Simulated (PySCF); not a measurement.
Deuteron quadrupole couplings in `FC(F)(F)C1=CCPC1`

C₅H₆F₃P.
Cartesian coordinates in Å at the GFN2-xTB level; atoms count from 1:
```xyz
15
C5H6F3P angstrom
F      2.6648    0.3694   -0.6177
C      1.9463   -0.3787    0.2418
F      2.4122   -0.0802    1.4694
F      2.2823   -1.6550    0.0070
C      0.4797   -0.1223    0.1183
C     -0.4238   -1.0393   -0.1977
C     -1.8399   -0.5695   -0.2279
P     -1.7750    1.3048   -0.2410
C     -0.0189    1.2630    0.4075
H     -0.1879   -2.0719   -0.3992
H     -2.3648   -0.9171    0.6685
H     -2.3906   -0.9478   -1.0907
H     -1.3712    1.3681   -1.5850
H      0.5938    2.0349   -0.0625
H     -0.0115    1.4495    1.4871
```

Level: PBE0/pcSseg-1 (PySCF, non-relativistic); Q(2H) = 0.00286 b; rigid geometry, the same for H and D, with no vibrational averaging.

**Question.** Rank these positions by the coupling χzz of a deuteron there, largest first.
A. H11 (methylene hydrogen)
B. H12 (methylene hydrogen)
C. H10 (vinylic hydrogen)
D. H13 (P–H hydrogen)

**Answer.** C (221 kHz), B (207 kHz), A (202 kHz), D (127 kHz).

**Question.** Tabulate Vzz, the asymmetry η and χzz = 234.96 MHz × Q × Vzz for every hydrogen position.

**Answer.** 
```json
{"atom": "H10", "bonded to": "C6", "bond length (Å)": "1.078", "Vzz (au)": "0.3288", "η": "0.04", "χzz (kHz)": "221"}
{"atom": "H11", "bonded to": "C7", "bond length (Å)": "1.095", "Vzz (au)": "0.3008", "η": "0.01", "χzz (kHz)": "202"}
{"atom": "H12", "bonded to": "C7", "bond length (Å)": "1.091", "Vzz (au)": "0.3078", "η": "0.03", "χzz (kHz)": "207"}
{"atom": "H13", "bonded to": "P8", "bond length (Å)": "1.405", "Vzz (au)": "0.1886", "η": "0.08", "χzz (kHz)": "127"}
{"atom": "H14", "bonded to": "C9", "bond length (Å)": "1.092", "Vzz (au)": "0.3044", "η": "0.03", "χzz (kHz)": "205"}
{"atom": "H15", "bonded to": "C9", "bond length (Å)": "1.096", "Vzz (au)": "0.2989", "η": "0.02", "χzz (kHz)": "201"}
```

**Question.** Average by the element that carries the hydrogen.

**Answer.** on C: 207 kHz over 5 positions, mean bond length 1.090 Å; on P: 127 kHz over 1 position, mean bond length 1.405 Å.

**Question.** How does χzz go with the bond length over the 5 C–H bonds?

**Answer.** A straight-line fit has a slope of -11.3 kHz for each 0.01 Å, with a correlation coefficient of -1.00, over lengths from 1.078 to 1.096 Å. The longer bonds have the smaller couplings here.

**Question.** Give the 2H NMR doublet splittings at H10 for a magnetic field along the z, y and x axes of the gradient: 3χ/2, 3χ(1 + η)/4, 3χ(1 − η)/4.

**Answer.** With |χ| = 221.0 kHz and η = 0.038: 331, 172 and 160 kHz, to first order and without motion.

One conformer (not necessarily the lowest) at the GFN2-xTB geometry, without solvent, vibrations or thermal averaging. GFN2-xTB bond lengths can be off by several hundredths of an ångström, more for odd bonds, and the gradients follow them. A larger basis could move these couplings by a tenth or more.

The PBE0/pcSseg-1 NMR shielding run behind this (15 atoms in its input) took 41 s on one thread of Intel Xeon Platinum 8259CL, with a peak memory of 0.84 GiB. The host was shared, so the time is rough.
